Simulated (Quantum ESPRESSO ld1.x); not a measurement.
Input file for ld1.x (Quantum ESPRESSO 7.5):

```
 &input
    atom='Np',
    iswitch=1,
    rel=2,
    dft='PZ',
    config='[Kr] 4d10 4f14 5s2 5p5',
    rel_dist='average',
    verbosity='high',
    lsmall=.true.,
    prefix='ld1',
    max_out_wfc=37,
    file_charge='ld1.rho',
 /
```

Command: `OMP_NUM_THREADS=1 ld1.x < ld1.in > ld1.out`

Output (excerpt):

```
     Program LD1 v.7.5 starts

     --------------------------- All-electron run ----------------------------

     dirac relativistic calculation

     atomic number is 93.00
     dft =PZ   lsd =0 sic =0 latt =0  beta=0.20 tr2=1.0E-14
     Exchange-correlation= PZ
                           (   1   1   0   0   0   0   0)
     mesh =2143 r(mesh) =  99.82319 a.u. xmin = -8.00 dx = 0.00800
     1 Ry =  13.60569312 eV, c = 137.03599908

     n l j   nl                  e(Ry)          e(Ha)          e(eV)
     Spin orbit split results
     1 0 0.5 1S 1( 2.00)   -8785.616175873   -4392.808087936-119534.3975853
     2 0 0.5 2S 1( 2.00)   -1688.150484758    -844.075242379 -22968.4574411
     2 1 0.5 2P 1( 2.00)   -1630.242748626    -815.121374313 -22180.5825538
     2 1 1.5 2P 1( 4.00)   -1333.355986382    -666.677993191 -18141.2323744
     3 0 0.5 3S 1( 2.00)    -463.837537400    -231.918768700  -6310.8311928
     3 1 0.5 3P 1( 2.00)    -437.587260625    -218.793630312  -5953.6779826
     3 1 1.5 3P 1( 4.00)    -368.834167047    -184.417083523  -5018.2444901
     4 0 0.5 4S 1( 2.00)    -153.865584636     -76.932792318  -2093.4479267
     4 1 0.5 4P 1( 2.00)    -141.994989454     -70.997494727  -1931.9402515
     4 1 1.5 4P 1( 4.00)    -123.696268276     -61.848134138  -1682.9734666
     3 2 1.5 3D 1( 4.00)    -327.546987464    -163.773493732  -4456.5037948
     3 2 2.5 3D 1( 6.00)    -313.656345937    -156.828172969  -4267.5119889
     4 2 1.5 4D 1( 4.00)    -104.856776782     -52.428388391  -1426.6491268
     4 2 2.5 4D 1( 6.00)    -101.466141052     -50.733070526  -1380.5171775
     4 3 2.5 4F 1( 6.00)     -76.685440795     -38.342720398  -1043.3585745
     4 3 3.5 4F 1( 8.00)     -75.772817748     -37.886408874  -1030.9417053
     5 0 0.5 5S 1( 2.00)     -67.780731419     -33.890365710   -922.2038313
     5 1 0.5 5P 1( 1.67)     -62.818314930     -31.409157465   -854.6867154
     5 1 1.5 5P 1( 3.33)     -57.430421136     -28.715210568   -781.3806859
     Averaged results
     1 0     1S 1( 2.00)   -8785.616175873   -4392.808087936-119534.3975853
     2 0     2S 1( 2.00)   -1688.150484758    -844.075242379 -22968.4574411
     2 1     2P 1( 6.00)   -1432.318240463    -716.159120232 -19487.6824342
     3 0     3S 1( 2.00)    -463.837537400    -231.918768700  -6310.8311928
     3 1     3P 1( 6.00)    -391.751864906    -195.875932453  -5330.0556543
     4 0     4S 1( 2.00)    -153.865584636     -76.932792318  -2093.4479267
     4 1     4P 1( 6.00)    -129.795842002     -64.897921001  -1765.9623949
     3 2     3D 1(10.00)    -319.212602548    -159.606301274  -4343.1087113
     4 2     4D 1(10.00)    -102.822395344     -51.411197672  -1398.9699572
     4 3     4F 1(14.00)     -76.163941911     -38.081970956  -1036.2632207
     5 0     5S 1( 2.00)     -67.780731419     -33.890365710   -922.2038313
     5 1     5P 1( 5.00)     -59.226385734     -29.613192867   -805.8160291

     final scf error:  4.3E-15 reached in  26 iterations

     Etot =  -57191.345110 Ry,  -28595.672555 Ha, -778127.890854 eV

     Ekin =   70718.985583 Ry,   35359.492791 Ha,  962180.815810 eV
     Encl = -144876.842679 Ry,  -72438.421339 Ha,-1971149.862114 eV
     Eh   =   17860.925401 Ry,    8930.462701 Ha,  243010.269900 eV
     Exc  =    -894.413415 Ry,    -447.206708 Ha,  -12169.114450 eV
```

Run on one thread of a shared host, so times are rough (Intel(R) Xeon(R) Processor @ 2.60GHz): 0.78 s of CPU time, 0.83 s wall, 26 iterations on 2143 mesh points.
